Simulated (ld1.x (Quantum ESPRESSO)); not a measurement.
## Pseudopotential generation for francium (Fr): PAW, LDA (PZ), scalar-relativistic.

The input file (ld1.x (Quantum ESPRESSO) 7.5):

```
&input
   title='Fr', zed=87., rel=1, dft='PZ', iswitch=3,
   config='[Rn] 5f-2 6d0 7s1 7p0',
   nld=4, rlderiv=4.75, eminld=-4.0, emaxld=5.0, deld=0.02
 /
 &inputp
   pseudotype=3, lpaw=.true., tm=.true., lloc=-1, rcloc=2.65,
   nlcc=.true.,
   which_augfun='PSQ', rmatch_augfun_nc=.true.,
   file_pseudopw='Fr.UPF', file_wfcaegen='ae.wfc', file_wfcncgen='nc.wfc', file_beta='beta', file_chi='chi', file_wfcusgen='us.wfc'
 /
8
6S  1  0   2.00   0.00  2.85  3.35  0.0
7S  2  0   1.00   0.00  2.85  3.35  0.0
6P  2  1   6.00   0.00  3.00  3.75  0.0
7P  3  1   0.00   0.00  3.00  3.75  0.0
6D  3  2   0.00   0.00  3.15  4.40  0.0
6D  3  2   0.00   1.75  3.15  4.40  0.0
5F  4  3  -2.00  -0.10  3.00  3.65  0.0
5F  4  3  -2.00   1.85  3.00  3.65  0.0
 &test
   configts(1)='6s2 6p6 6d0 7s1 7p0'
 /
```

Command:

```bash
ld1.x < Fr.in > Fr.out
```

Output (shortened: banner, matrices, multipoles, cross overlaps and the repeated all-electron block are left out):

```
Program LD1 v.7.5
     --------------------------- All-electron run ----------------------------

     Fr
     scalar relativistic calculation

     atomic number is 87.00
     dft =PZ   lsd =0 sic =0 latt =0  beta=0.20 tr2=1.0E-14
     Exchange-correlation= PZ
                           (   1   1   0   0   0   0   0)
     mesh =1287 r(mesh) = 100.39294 a.u. xmin = -7.00 dx = 0.01250
     1 Ry =  13.60569312 eV, c = 137.03599908

     n l     nl                  e(Ry)          e(Ha)          e(eV)
     1 0     1S 1( 2.00)     -7448.5835     -3724.2918   -101343.1413
     2 0     2S 1( 2.00)     -1362.7170      -681.3585    -18540.7087
     2 1     2P 1( 6.00)     -1151.8511      -575.9255    -15671.7321
     3 0     3S 1( 2.00)      -336.1155      -168.0577     -4573.0839
     3 1     3P 1( 6.00)      -276.7225      -138.3612     -3765.0009
     4 0     4S 1( 2.00)       -81.2566       -40.6283     -1105.5526
     4 1     4P 1( 6.00)       -61.8218       -30.9109      -841.1278
     3 2     3D 1(10.00)      -220.7834      -110.3917     -3003.9111
     5 0     5S 1( 2.00)       -16.3112        -8.1556      -221.9256
     5 1     5P 1( 6.00)       -10.5517        -5.2759      -143.5634
     4 2     4D 1(10.00)       -40.8033       -20.4017      -555.1575
     6 0     6S 1( 2.00)        -2.1091        -1.0545       -28.6953
     5 2     5D 1(10.00)        -4.2407        -2.1203       -57.6974
     4 3     4F 1(14.00)       -17.9704        -8.9852      -244.4993
     6 1     6P 1( 6.00)        -0.9071        -0.4535       -12.3411
     6 2     6D 1( 0.00)        -0.0230        -0.0115        -0.3136
     7 0     7S 1( 1.00)        -0.1717        -0.0859        -2.3363
     7 1     7P 1( 0.00)        -0.0478        -0.0239        -0.6504

     final scf error:  3.0E-15 reached in  26 iterations

     Etot =  -48492.206655 Ry,  -24246.103328 Ha, -659770.082606 eV

     Ekin =   55862.171013 Ry,   27931.085507 Ha,  760043.555993 eV
     Encl = -121872.787472 Ry,  -60936.393736 Ha,-1658163.746393 eV
     Eh   =   18349.328891 Ry,    9174.664445 Ha,  249655.337903 eV
     Exc  =    -830.919087 Ry,    -415.459544 Ha,  -11305.230109 eV

     normalization and overlap integrals

     s(1S/1S) =  1.000000  <r> =   0.0148  <r2> =    0.0003  r(max) =   0.0090
     s(2S/2S) =  1.000000  <r> =   0.0622  <r2> =    0.0046  r(max) =   0.0528
     s(2P/2P) =  1.000000  <r> =   0.0572  <r2> =    0.0040  r(max) =   0.0443
     s(3S/3S) =  1.000000  <r> =   0.1605  <r2> =    0.0295  r(max) =   0.1491
     s(3P/3P) =  1.000000  <r> =   0.1636  <r2> =    0.0311  r(max) =   0.1491
     s(4S/4S) =  1.000000  <r> =   0.3503  <r2> =    0.1384  r(max) =   0.3317
     s(4P/4P) =  1.000000  <r> =   0.3754  <r2> =    0.1600  r(max) =   0.3531
     s(3D/3D) =  1.000000  <r> =   0.1484  <r2> =    0.0258  r(max) =   0.1220
     s(5S/5S) =  1.000000  <r> =   0.7491  <r2> =    0.6276  r(max) =   0.7023
     s(5P/5P) =  1.000000  <r> =   0.8473  <r2> =    0.8070  r(max) =   0.7859
     s(4D/4D) =  1.000000  <r> =   0.3916  <r2> =    0.1766  r(max) =   0.3576
     s(6S/6S) =  1.000000  <r> =   1.7578  <r2> =    3.4669  r(max) =   1.5826
     s(5D/5D) =  1.000000  <r> =   1.0347  <r2> =    1.2230  r(max) =   0.9131
     s(4F/4F) =  1.000000  <r> =   0.3972  <r2> =    0.1864  r(max) =   0.3156
     s(6P/6P) =  1.000000  <r> =   2.2604  <r2> =    5.8109  r(max) =   1.9330
     s(6D/6D) =  1.000000  <r> =   6.5690  <r2> =   54.6863  r(max) =   4.3562
     s(7S/7S) =  1.000000  <r> =   5.3821  <r2> =   32.9705  r(max) =   4.5226
     s(7P/7P) =  1.000000  <r> =   8.1932  <r2> =   76.8715  r(max) =   6.8318

     ------------------------ End of All-electron run ------------------------

     --------------------- Generating PAW atomic setup --------------------

      Generating local potential from pseudized AE potential:
      Matching radius rcloc =   2.6500

      Local pseudo, rcloc= 2.675 Estimated cut-off energy=     3.50 Ry

      Computing core charge for nlcc:

       r > 1.40 : true rho core
       r < 1.40 : rho core = a sin(br)/r    a=  10.83  b=   1.93

      Integrated core pseudo-charge :  10.14
      Wfc-us  6S rcutus= 3.350  Estimated cut-off energy=     5.14 Ry
      Wfc-us  7S rcutus= 3.350  Estimated cut-off energy=    10.45 Ry
      Wfc-us  6P rcutus= 3.797  Estimated cut-off energy=     5.97 Ry
      Wfc-us  7P rcutus= 3.797  Estimated cut-off energy=    11.14 Ry
      Wfc-us  6D rcutus= 4.411  Estimated cut-off energy=     5.70 Ry
      Wfc-us  6D rcutus= 4.411  Estimated cut-off energy=     6.07 Ry
      Wfc-us  5F rcutus= 3.611  Estimated cut-off energy=    10.79 Ry
      Wfc-us  5F rcutus= 3.611  Estimated cut-off energy=    11.70 Ry

     Required augmentation: PSQ   radius:    4.400000

     Q pseudized with Bessel functions
     Expected ecutrho=      61.3783 due to l1=  3   l2=  3

     Estimated PAW energy = -860.564977 Ryd

     ------------------- End of pseudopotential generation -------------------

     Computing logarithmic derivative in   4.72497
     Computing logarithmic derivative in   4.72497
     Computing the partial wave expansion
     R is outside the sphere for l=    0 j= 0.00
     R is outside the sphere for l=    0 j= 0.00
     R is outside the sphere for l=    1 j= 0.00
     R is outside the sphere for l=    1 j= 0.00
     R is outside the sphere for l=    2 j= 0.00
     R is outside the sphere for l=    2 j= 0.00
     R is outside the sphere for l=    3 j= 0.00
     R is outside the sphere for l=    3 j= 0.00

     ---------------------- Testing the pseudopotential ----------------------

     Fr
     scalar relativistic calculation

     atomic number is 87.00   valence charge is  9.00
     dft = SLA  PZ   NOGX NOGC   lsd =0 sic =0 latt =0  beta=0.20 tr2=1.0E-14
     mesh =1287 r(mesh) = 100.39294 xmin = -7.00 dx = 0.01250

     n l     nl             e AE (Ry)        e PS (Ry)    De AE-PS (Ry)
     1 0     6S   1( 2.00)       -2.10907       -2.10906       -0.00001
     2 1     6P   1( 6.00)       -0.90706       -0.90705       -0.00001
     3 2     6D   1( 0.00)       -0.02305       -0.02304       -0.00000
     2 0     7S   1( 1.00)       -0.17172       -0.17172       -0.00000
     3 1     7P   1( 0.00)       -0.04780       -0.04780        0.00000

     eps = 4.2E-15  iter =  4

     Etot =  -48492.206655 Ry,  -24246.103328 Ha, -659770.082606 eV
     Etotps =  -860.564977 Ry,    -430.282489 Ha,  -11708.582993 eV

     Ekin =      86.729879 Ry,      43.364939 Ha,    1180.020114 eV
     Encl =    -146.967859 Ry,     -73.483929 Ha,   -1999.599586 eV
     Ehrt =      30.592109 Ry,      15.296055 Ha,     416.226848 eV
     Ecxc =    -830.919106 Ry,    -415.459553 Ha,  -11305.230369 eV
     (Ecc =     -14.166888 Ry,      -7.083444 Ha,    -192.750329 eV)

     ---------------------- End of pseudopotential test ----------------------
```

The ghost test of this file was not conclusive. Its overlap operator is not positive definite in a basis up to 400 Ry (lowest eigenvalue p -0.27), so the file is unfit for use: the generalised eigenproblem breaks down once the basis is large enough, and its test numbers describe a broken file.

Generation and configuration tests took about 4.5 s on one core of a shared server CPU.

Transferability test of the new file with ld1.x, input:

```
&input
   title='Fr', zed=87., rel=1, dft='PZ', iswitch=2,
   config='[Rn] 5f-2 6d0 7s1 7p0'
 /
 &test
   file_pseudo='Fr.UPF', nconf=10,
   configts(1)='6s2 6p6 6d0 7s1 7p0',
   configts(2)='6s2 6p6 6d0 7s0 7p0',
   configts(3)='6s2 6p6 6d0 7s0.5 7p0',
   configts(4)='6s2 6p6 6d0 7s0 7p1',
   configts(5)='6s2 6p6 6d0.5 7s0.5 7p0',
   configts(6)='6s2 6p5 6d0 7s1 7p0',
   configts(7)='6s2 6p6 6d1 7s0 7p0',
   configts(8)='6s1 6p6 6d0 7s1 7p0',
   configts(9)='6s2 6p6 6d0 7s1 7p0', lsdts(9)=1,
   configts(10)='6s2 6p6 6d0 7s0.5 7p0', lsdts(10)=1
 /
```

```bash
ld1.x < Fr.test.in > Fr.test.out
```

Pseudopotential blocks of its output, shortened (energy terms left out):

```
     ---------------------- Testing the pseudopotential ----------------------

     n l     nl             e AE (Ry)        e PS (Ry)    De AE-PS (Ry)
     1 0     6S   1( 2.00)       -2.10907       -2.10906       -0.00001
     2 1     6P   1( 6.00)       -0.90706       -0.90705       -0.00001
     3 2     6D   1( 0.00)       -0.02305       -0.02304       -0.00000
     2 0     7S   1( 1.00)       -0.17172       -0.17172       -0.00000
     3 1     7P   1( 0.00)       -0.04780       -0.04780        0.00000

     eps = 4.2E-15  iter =  4

     Etot =  -48492.206655 Ry,  -24246.103328 Ha, -659770.082606 eV
     Etotps =  -860.564977 Ry,    -430.282489 Ha,  -11708.582993 eV

     ---------------------- End of pseudopotential test ----------------------

          ---------------------- Testing the pseudopotential ----------------------

     n l     nl             e AE (Ry)        e PS (Ry)    De AE-PS (Ry)
     1 0     6S   1( 2.00)       -2.50247       -2.49916       -0.00330
     2 1     6P   1( 6.00)       -1.29438       -1.29245       -0.00193
     3 2     6D   1( 0.00)       -0.30466       -0.30447       -0.00019
     2 0     7S   1( 0.00)       -0.44096       -0.44060       -0.00035
     3 1     7P   1( 0.00)       -0.23988       -0.24100        0.00112

     eps = 3.9E-15  iter = 12

     Etot =  -48491.898450 Ry,  -24245.949225 Ha, -659765.889263 eV
     Etotps =  -860.256859 Ry,    -430.128429 Ha,  -11704.390828 eV
     dEtot_ae =       0.308205 Ry
     dEtot_ps =       0.308118 Ry,   Delta E=       0.000087 Ry

     ---------------------- End of pseudopotential test ----------------------

          ---------------------- Testing the pseudopotential ----------------------

     n l     nl             e AE (Ry)        e PS (Ry)    De AE-PS (Ry)
     1 0     6S   1( 2.00)       -2.29480       -2.29370       -0.00110
     2 1     6P   1( 6.00)       -1.09053       -1.08990       -0.00063
     3 2     6D   1( 0.00)       -0.15743       -0.15739       -0.00003
     2 0     7S   1( 0.50)       -0.30829       -0.30823       -0.00007
     3 1     7P   1( 0.00)       -0.15144       -0.15146        0.00002

     eps = 2.9E-15  iter = 10

     Etot =  -48492.087036 Ry,  -24246.043518 Ha, -659768.455109 eV
     Etotps =  -860.445365 Ry,    -430.222683 Ha,  -11706.955590 eV
     dEtot_ae =       0.119619 Ry
     dEtot_ps =       0.119612 Ry,   Delta E=       0.000007 Ry

     ---------------------- End of pseudopotential test ----------------------
```

The test run then stopped with an error in new_paw_hamiltonian: “negative rho”.
